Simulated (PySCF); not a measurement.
Ga2(mu-NH2)2(Me)4 (C4H16Ga2N2), SMILES [CH3][Ga]([CH3])[NH2].[CH3][Ga]([CH3])[NH2] (of the two monomers; the molecule is their bridged dimer), neutral, multiplicity 1.

Geometry: B3LYP-D3(BJ)/def2-SVP. The isomer is the one that the SMILES or the coordinates give; other isomers of the formula were not compared. One conformer was computed; it need not be the lowest.

Computed with PySCF with M06-2X/def2-SVP.

Symmetry labels are those of the subgroup D2h that the program uses (full group D2h).

Q: List the valence orbital energies around the gap with their symmetry. (Estimate from the structure and the level; the computed values follow.)

A: 
| orbital | symmetry | energy (eV) |
|---|---|---|
| HOMO−7 | B1g | -11.75 |
| HOMO−6 | B3g | -11.74 |
| HOMO−5 | B3u | -11.10 |
| HOMO−4 | Ag | -9.97 |
| HOMO−3 | B2g | -9.96 |
| HOMO−2 | B1u | -8.45 |
| HOMO−1 | B3g | -8.43 |
| HOMO | B2u | -8.41 |
| LUMO | Ag | 1.43 |
| LUMO+1 | B3u | 1.67 |
| LUMO+2 | B1u | 2.44 |
| LUMO+3 | B2u | 2.68 |
